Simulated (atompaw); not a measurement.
# Logarithmic derivatives: tantalum (Ta), PAW (atompaw)

| Property | Result |
| --- | --- |
| Element | Ta |
| Generator | atompaw 4.2.0.5 |
| Type | PAW |
| Functional | PBEsol |
| Relativity | scalar-relativistic |
| Frozen core | [Kr] 4d10 4f14 |
| Valence charge | 13 |
| Reference configuration | 5s2 5p6 5d2 6s0 6p0 (charge +3) |
| Partial waves | 5s (bound): rc 1.20 bohr; 6s (bound, empty): rc 1.90 bohr; 5p (bound): rc 1.90 bohr; 6p (bound, empty): rc 1.90 bohr; 5d (bound): rc 1.45 bohr; 5d channel at 0.8 Ry: rc 1.45 bohr; 5f channel at 0.2 Ry: rc 1.55 bohr; 5f channel at 2.3 Ry: rc 1.90 bohr |
| Local potential | troulliermartins scheme with l = 4 at -0.5 Ry, radius 1.90 bohr |
| Core correction | smooth core density matched at 1.70 bohr |
| Augmentation charge | sinc compensation charge, radius 1.50 bohr; PAW radius 1.90 bohr; waves and projectors: custom rrkj vanderbiltortho |

The phase is arctan(r·u′/u) with u = r·R(r), unwrapped; energies in Ry, scanned from -9 to 5 Ry. A pole is an energy at which the radial function vanishes at the test radius. The pseudo phase is shifted by a multiple of π to meet the all-electron one at the reference energy, and phase errors are pseudo minus all-electron; the curves can meet again beyond the range given. Levels narrower than the energy grid can be missing from the lists of poles.

Q: For each channel, where are the poles, and over which energies does the pseudopotential scatter like the atom?

A:

| channel | radius (bohr) | reference energy (Ry) | poles, all-electron | poles, pseudo | unbroken range about the reference energy with phases within 0.05 rad | phase error 1 Ry above the reference energy (rad) |
| --- | --- | --- | --- | --- | --- | --- |
| s | 1.91 | -1.99 | -6.96 | -6.96, 1.17 | below -0.7 | -0.019 |
| p | 1.91 | -1.46 | -3.95 | -3.95 | the whole range | +0.000 |
| d | 1.91 | -2.14 | 0.34 | 0.34 | the whole range | -0.000 |
| f | 1.91 | 0.20 | -3.82 | 2.94 | -3.3 to 2.9 | -0.003 |

Phases in the d channel:

| E (Ry) | all-electron | pseudo |
| --- | --- | --- |
| -9.00 | 1.358 | 1.358 |
| -8.52 | 1.349 | 1.349 |
| -8.04 | 1.339 | 1.339 |
| -7.56 | 1.326 | 1.326 |
| -7.08 | 1.312 | 1.312 |
| -6.60 | 1.294 | 1.294 |
| -6.12 | 1.273 | 1.273 |
| -5.64 | 1.246 | 1.246 |
| -5.16 | 1.211 | 1.211 |
| -4.68 | 1.162 | 1.162 |
| -4.20 | 1.090 | 1.090 |
| -3.72 | 0.973 | 0.973 |
| -3.24 | 0.754 | 0.753 |
| -2.76 | 0.286 | 0.286 |
| -2.28 | -0.483 | -0.483 |
| -1.80 | -1.022 | -1.022 |
| -1.32 | -1.275 | -1.275 |
| -0.84 | -1.409 | -1.409 |
| -0.36 | -1.492 | -1.492 |
| 0.12 | -1.550 | -1.550 |
| 0.60 | -1.594 | -1.594 |
| 1.08 | -1.632 | -1.632 |
| 1.56 | -1.665 | -1.665 |
| 2.04 | -1.697 | -1.697 |
| 2.52 | -1.730 | -1.730 |
| 3.00 | -1.766 | -1.766 |
| 3.48 | -1.808 | -1.808 |
| 3.96 | -1.859 | -1.859 |
| 4.44 | -1.925 | -1.926 |
| 4.92 | -2.020 | -2.022 |

Cost: the atompaw run behind this needed 26 s of wall time on one thread (processor not recorded).
